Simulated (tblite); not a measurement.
Species: C5H13NSi2.
Atom-mapped SMILES: `[CH2:1]=[CH:2][CH2:3][Si@H:4]1[CH2:5][CH2:6][SiH2:7][NH:8]1` (hydrogens: H9, H10 on C1; H11 on C2; H12, H13 on C3; H14 on Si4; H15, H16 on C5; H17, H18 on C6; H19, H20 on Si7; H21 on N8)

Computed with GFN2-xTB (tblite), gas phase: L-BFGS steps from a force-field or distance-geometry start until the largest atomic force falls under 0.01 eV/Å.

Step 17: E = -645.1545 eV
```
atom  x, y, z in Å  |  force x, y, z in eV/Å
C1     -3.6034   -0.0053   -0.2606    0.022  -0.057   0.028
C2     -2.4770   -0.1738    0.4113   -0.037  -0.071   0.035
C3     -1.4787   -1.2514    0.1657    0.014   0.127   0.014
Si4     0.0964   -0.4050   -0.5292   -0.064  -0.194   0.070
C5      0.5731    1.1739    0.4081   -0.054  -0.021   0.023
C6      2.0386    1.4387    0.0846    0.089  -0.120  -0.050
Si7     2.8930   -0.2225    0.3928    0.105  -0.240   0.089
N8      1.6353   -1.1886   -0.3314    0.057   0.125   0.123
H9     -3.9319   -0.6955   -1.0268    0.124   0.124   0.063
H10    -4.2549    0.8276   -0.0553   -0.058  -0.046  -0.014
H11    -2.2098    0.5277    1.1950   -0.033  -0.048  -0.089
H12    -1.8874   -1.9668   -0.5492    0.130   0.015   0.061
H13    -1.2685   -1.7794    1.0975    0.038   0.037  -0.065
H14    -0.1406   -0.1483   -1.9515   -0.033   0.052  -0.189
H15    -0.0429    2.0320    0.1654   -0.137   0.165  -0.110
H16     0.4807    1.0165    1.4821   -0.073  -0.004   0.093
H17     2.4249    2.2953    0.6280    0.084   0.010   0.200
H18     2.1231    1.6819   -0.9712    0.034   0.075  -0.158
H19     4.1867   -0.4974   -0.2361   -0.092   0.081  -0.095
H20     3.0011   -0.5212    1.8332   -0.002   0.047  -0.042
H21     1.8332   -2.1214   -0.6434   -0.114  -0.055   0.016
```

Step 18: E = -645.1690 eV
```
atom  x, y, z in Å  |  force x, y, z in eV/Å
C1     -3.6029   -0.0116   -0.2656    0.003  -0.019   0.078
C2     -2.4816   -0.1774    0.4160   -0.026  -0.080   0.041
C3     -1.4751   -1.2468    0.1709    0.041   0.132  -0.011
Si4     0.0913   -0.4017   -0.5370   -0.049  -0.122  -0.056
C5      0.5722    1.1801    0.3917   -0.026  -0.016   0.010
C6      2.0431    1.4405    0.0861    0.150  -0.084  -0.037
Si7     2.8927   -0.2322    0.3836    0.125  -0.088   0.074
N8      1.6300   -1.1878   -0.3415    0.062   0.019   0.102
H9     -3.9262   -0.6968   -1.0397    0.134   0.162   0.101
H10    -4.2546    0.8191   -0.0459   -0.073  -0.086  -0.080
H11    -2.2304    0.5257    1.2055   -0.012  -0.097  -0.116
H12    -1.8747   -1.9588   -0.5531    0.104  -0.019   0.144
H13    -1.2473   -1.7706    1.1016   -0.033   0.017  -0.098
H14    -0.1761   -0.1543   -1.9615    0.031   0.032  -0.096
H15    -0.0417    2.0400    0.1457   -0.102   0.139  -0.091
H16     0.4729    1.0165    1.4641   -0.084   0.027   0.105
H17     2.4303    2.2795    0.6620    0.046  -0.059   0.145
H18     2.1460    1.7222   -0.9616    0.013  -0.013  -0.060
H19     4.1946   -0.4914   -0.2409   -0.141   0.068  -0.102
H20     3.0191   -0.5331    1.8239   -0.029   0.047  -0.063
H21     1.8095   -2.1441   -0.5955   -0.132   0.039   0.009
```

Step 19: E = -645.1769 eV
```
atom  x, y, z in Å  |  force x, y, z in eV/Å
C1     -3.6021   -0.0147   -0.2665   -0.022   0.013   0.093
C2     -2.4837   -0.1801    0.4187   -0.009  -0.061   0.037
C3     -1.4721   -1.2421    0.1737    0.049   0.080  -0.028
Si4     0.0888   -0.4031   -0.5403    0.011   0.011  -0.131
C5      0.5703    1.1827    0.3843    0.006   0.004  -0.008
C6      2.0467    1.4386    0.0853    0.108  -0.048   0.012
Si7     2.8931   -0.2410    0.3817    0.081   0.066   0.028
N8      1.6273   -1.1907   -0.3414   -0.010   0.121   0.117
H9     -3.9207   -0.6948   -1.0448    0.112   0.128   0.071
H10    -4.2551    0.8132   -0.0410   -0.086  -0.084  -0.097
H11    -2.2405    0.5249    1.2073    0.014  -0.088  -0.071
H12    -1.8639   -1.9537   -0.5541    0.061  -0.054   0.157
H13    -1.2358   -1.7651    1.1018   -0.060  -0.002  -0.075
H14    -0.1909   -0.1554   -1.9672    0.068   0.009  -0.024
H15    -0.0445    2.0450    0.1349   -0.026   0.057  -0.060
H16     0.4675    1.0167    1.4575   -0.081   0.055   0.058
H17     2.4344    2.2681    0.6793    0.018  -0.109   0.083
H18     2.1558    1.7399   -0.9588    0.010  -0.068   0.019
H19     4.1944   -0.4853   -0.2463   -0.118   0.042  -0.115
H20     3.0271   -0.5357    1.8204   -0.033   0.028  -0.032
H21     1.7950   -2.1506   -0.5756   -0.094  -0.101  -0.035
```

Step 20: E = -645.1832 eV
```
atom  x, y, z in Å  |  force x, y, z in eV/Å
C1     -3.6021   -0.0170   -0.2654   -0.030   0.027   0.086
C2     -2.4865   -0.1840    0.4220    0.007  -0.024   0.021
C3     -1.4696   -1.2376    0.1753    0.052   0.016  -0.032
Si4     0.0865   -0.4029   -0.5466    0.075   0.117  -0.121
C5      0.5697    1.1854    0.3773    0.025   0.033  -0.009
C6      2.0523    1.4375    0.0859    0.011   0.003   0.043
Si7     2.8963   -0.2451    0.3795    0.001   0.129  -0.013
N8      1.6263   -1.1883   -0.3435   -0.021  -0.081   0.064
H9     -3.9142   -0.6910   -1.0476    0.076   0.059   0.003
H10    -4.2581    0.8072   -0.0402   -0.102  -0.052  -0.077
H11    -2.2486    0.5210    1.2088    0.042  -0.048   0.005
H12    -1.8562   -1.9519   -0.5505    0.022  -0.087   0.121
H13    -1.2289   -1.7612    1.1006   -0.051  -0.009  -0.032
H14    -0.2036   -0.1573   -1.9734    0.090  -0.002   0.000
H15    -0.0454    2.0508    0.1249    0.053  -0.024  -0.034
H16     0.4616    1.0186    1.4520   -0.071   0.072  -0.010
H17     2.4374    2.2585    0.6963    0.008  -0.132   0.034
H18     2.1658    1.7553   -0.9546    0.015  -0.106   0.081
H19     4.1941   -0.4814   -0.2523   -0.073   0.023  -0.135
H20     3.0333   -0.5397    1.8156   -0.028   0.016   0.006
H21     1.7812   -2.1600   -0.5552   -0.101   0.071  -0.004
```

**Question.** Estimate the geometry and energy of step 21. (The exact step hangs on the optimiser's Hessian estimate; all steps are aligned on step 20, rigid shifts and turns removed.)

**Answer.** E = -645.1890 eV, largest force 0.233 eV/Å
```
atom  x, y, z in Å  |  force x, y, z in eV/Å
C1     -3.6026   -0.0168   -0.2612   -0.032   0.020   0.043
C2     -2.4877   -0.1867    0.4241    0.033   0.023   0.000
C3     -1.4672   -1.2338    0.1753    0.054  -0.051  -0.039
Si4     0.0875   -0.4037   -0.5499    0.111   0.194  -0.067
C5      0.5681    1.1864    0.3769    0.030   0.038  -0.014
C6      2.0547    1.4330    0.0850   -0.095   0.023   0.093
Si7     2.8987   -0.2485    0.3827   -0.086   0.148  -0.061
N8      1.6251   -1.1912   -0.3353   -0.094   0.117   0.082
H9     -3.9066   -0.6855   -1.0468    0.023  -0.027  -0.074
H10    -4.2630    0.8034   -0.0414   -0.105  -0.009  -0.034
H11    -2.2481    0.5199    1.2049    0.062   0.003   0.106
H12    -1.8480   -1.9530   -0.5463   -0.025  -0.104   0.063
H13    -1.2270   -1.7594    1.0981   -0.022  -0.008   0.023
H14    -0.2001   -0.1552   -1.9769    0.092  -0.012   0.006
H15    -0.0491    2.0531    0.1208    0.130  -0.092  -0.012
H16     0.4562    1.0214    1.4538   -0.052   0.080  -0.090
H17     2.4403    2.2485    0.7012    0.016  -0.097   0.016
H18     2.1664    1.7537   -0.9549    0.028  -0.107   0.098
H19     4.1885   -0.4762   -0.2626   -0.026   0.002  -0.130
H20     3.0322   -0.5359    1.8183   -0.008   0.000   0.027
H21     1.7727   -2.1566   -0.5569   -0.037  -0.141  -0.037
```

The energy changes by -0.0058 eV. The first-order estimate −F·Δx gives -0.0094 eV and the mean of the old and new forces, exact on a quadratic surface, -0.0058 eV. The step makes an angle of 52° with the force vector and moves no atom by more than 0.013 Å.

The cost below is that of the whole relaxation. Time: 1.2 s wall. Hardware: one thread of an Intel Xeon Platinum 8488C, shared host with 96 logical CPUs at a one-minute load of 19.
